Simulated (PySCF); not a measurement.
Here is a job for PySCF.
```python
from pyscf import gto, scf, dft

mol = gto.Mole()
mol.atom = '''
    O     0.14366745    0.06084444   -0.94417194
    Si    0.04738107   -0.10276702    0.52343387
    H     0.04118553    0.06450813    1.79679460
'''
mol.basis = 'cc-pvdz'
mol.charge = 1
mol.verbose = 4
mol.build()

mf = dft.RKS(mol)
mf.xc = 'pbe0'
mf.kernel()
g = mf.nuc_grad_method()
grad = g.kernel()
```

**Question.** What does this run give for the Mulliken (on the basis functions themselves) charges in atom order, HOMO energy, nuclear repulsion energy, number of basis functions?

**Answer.** 
The Mulliken (on the basis functions themselves) charges in atom order is O1 -0.11, Si2 1.02, H3 0.09 and the HOMO energy comes out as -17.39 eV. The nuclear repulsion energy comes out as 47.3622 Eh and the number of basis functions is 37.
